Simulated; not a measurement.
Reactions of `O[SiH](Cl)CCl`.

Program: an electronic-structure code. Geometries: PBE0-D4/def2-TZVP. ΔE: electronic, gas phase. CBS: MP2 limit from def2 TZ/QZ plus the TZ coupled-cluster correction, frozen cores. This one scheme is used for every species, atoms too. Functionals use def2-TZVPP. Open shells (•) are unrestricted, without spin–orbit coupling. Spin–orbit coupling would lower the free atoms: a little for C, Cl, O, Si. Elements past krypton have def2 core potentials. Bonds to In, Sn are less sure, by a few kJ/mol each and by 10 to 20 or more in all where they break to atoms, as the def2 sets lack core-valence functions. One conformer a species, not always the lowest.

```json
{"reaction": "`O[SiH](Cl)CCl` → C• + 2 Cl• + 4 H• + O• + Si•", "PBE0-D4 (kcal/mol)": "761.3", "CCSD(T)/CBS(def2) (kcal/mol)": "765.7"}
{"reaction": "`O[SiH](Cl)CCl` + H–F → `O[SiH](Cl)CF` + HCl", "PBE0-D4 (kcal/mol)": "10.2", "CCSD(T)/CBS(def2) (kcal/mol)": "11.7"}
{"reaction": "`O[SiH](Cl)CCl` + H–F → `O[SiH](F)CCl` + HCl", "PBE0-D4 (kcal/mol)": "-9.0", "CCSD(T)/CBS(def2) (kcal/mol)": "-10.3"}
{"reaction": "`O[SiH](Cl)CCl` + H₂O → `O[SiH](O)CCl` + HCl", "PBE0-D4 (kcal/mol)": "1.1", "CCSD(T)/CBS(def2) (kcal/mol)": "0.1"}
{"reaction": "`O[SiH](Cl)CCl` + SiH₄ → `O[SiH]([SiH3])CCl` + HCl", "PBE0-D4 (kcal/mol)": "25.9", "CCSD(T)/CBS(def2) (kcal/mol)": "28.0"}
{"reaction": "`O[SiH](Cl)CCl` + `[OH][SnH]([OH])[Cl]` → `ClC[SiH2]Cl` + `[OH][Sn]([OH])([OH])[Cl]`", "PBE0-D4 (kcal/mol)": "21.4", "CCSD(T)/CBS(def2) (kcal/mol)": "20.2"}
{"reaction": "`O[SiH](Cl)CCl` + trichlorosilane → `O[SiH](Cl)[SiH](Cl)Cl` + `ClCCl`", "PBE0-D4 (kcal/mol)": "40.1", "CCSD(T)/CBS(def2) (kcal/mol)": "43.1"}
{"reaction": "`O[SiH](Cl)CCl` + H₂S → `S[SiH](Cl)CCl` + H₂O", "PBE0-D4 (kcal/mol)": "8.5", "CCSD(T)/CBS(def2) (kcal/mol)": "9.8"}
{"reaction": "`O[SiH](Cl)CCl` + `[CH3][InH][CH2][SiH3]` → `O[SiH]([SiH3])CCl` + `[CH3][InH][CH2]Cl`", "PBE0-D4 (kcal/mol)": "44.4", "CCSD(T)/CBS(def2) (kcal/mol)": "46.7"}
{"reaction": "`O[SiH](Cl)CCl` + H₂ → `ClC[SiH2]Cl` + H₂O", "PBE0-D4 (kcal/mol)": "19.5", "CCSD(T)/CBS(def2) (kcal/mol)": "20.4"}
```

Largest T1 diagnostic: 0.014, for `[OH][Sn]([OH])([OH])[Cl]`.

Wall times of runs on species here (2 to 13 atoms): PBE0-D4/def2-TZVPP single point (20 runs), 0.05 to 7.5 s each on 2 to 4 threads, plus one NVIDIA H100 GPU for one of the runs; PBE0-D4/def2-TZVP vibrational analysis (13 runs), 0.15 s to 4 min each on 2 to 4 threads; PBE0-D4/def2-TZVP relaxation (20 runs), 0.15 to 71 s each on 2 to 4 threads, plus one NVIDIA H100 GPU for one of the runs; CCSD(T)/def2-TZVPP single point (20 runs), 0.1 s to 5.3 min each on 2 to 4 threads, plus one NVIDIA H100 GPU for one of the runs. They ran on various AMD EPYC, Arm Neoverse and Intel Xeon processors (where recorded). Some hosts and some GPUs were shared with other jobs. The program was a development build.
